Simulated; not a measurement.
Md, configuration [Rn] 5f13 7s2.

Calculated with a radial shooting solver on a logarithmic mesh with Libxc functionals: scalar-relativistic Kohn-Sham, BLYP, spin-unpolarised, spherical densities, finite nucleus; Fermi nuclear charge, rms radius 5.89 fm (estimated from 0.836 A^(1/3) + 0.57 fm).

Energy parts (hartree):
part                       energy
total                 -35609.8082
kinetic                43753.0520
electron-nucleus      -91884.4405
Hartree                13083.8231
exchange-correlation    -562.2428

Orbitals (lengths in bohr, moments of r in powers of bohr; r(90%) holds 90 % of the orbital's charge):
\begin{tabular}{lrrrr}
orbital & occ. & eigenvalue (hartree) & r(90%) & <r^4> \\ \hline
1s & 2 & -5373.509 & 0.0221 & 1.170e-07 \\
2s & 2 & -1042.643 & 0.0777 & 0.00001524 \\
2p & 6 & -834.1904 & 0.0779 & 0.00001546 \\
3s & 2 & -270.7810 & 0.189 & 0.0005362 \\
3p & 6 & -214.1177 & 0.202 & 0.0006936 \\
3d & 10 & -171.8581 & 0.190 & 0.0005438 \\
4s & 2 & -72.49050 & 0.393 & 0.01035 \\
4p & 6 & -54.05560 & 0.433 & 0.01517 \\
4d & 10 & -37.95351 & 0.457 & 0.01860 \\
4f & 14 & -21.77200 & 0.459 & 0.01866 \\
5s & 2 & -16.66707 & 0.783 & 0.1664 \\
5p & 6 & -10.73211 & 0.897 & 0.2854 \\
5d & 10 & -5.19272 & 1.06 & 0.5485 \\
5f & 13 & -0.19028 & 1.77 & 5.900 \\
6s & 2 & -2.25987 & 1.75 & 4.157 \\
6p & 6 & -0.92200 & 2.32 & 12.82 \\
7s & 2 & -0.14724 & 5.69 & 450.1 \\
\end{tabular}

The highest occupied level is 7s at -4.007 eV. For comparison, the ionisation energy in NIST's Atomic Spectra Database is 6.6 eV (semi-empirical). In exact Kohn-Sham theory the highest level is minus the ionisation energy, but local and semilocal functionals leave it too shallow, through self-interaction and a potential that decays too fast; potentials with the right tail come closer. The electron density at the nucleus is 1.497e+07 e/bohr^3 (large components only). Summed over all electrons, <r^2> = 86.34 bohr^2, which gives a Langevin (diamagnetic) susceptibility term of -68.4 x 10^-6 cm^3/mol. The density falls to 0.001 e/bohr^3 at r = 4.97 bohr.

Beside tabulated values, note that spin-unpolarised runs miss the spin-polarisation part of the exchange energy of open shells, and scalar-relativistic runs lack spin-orbit coupling.

Timing: the calculation behind this took 0.15 s of wall time on one thread (processor not recorded).
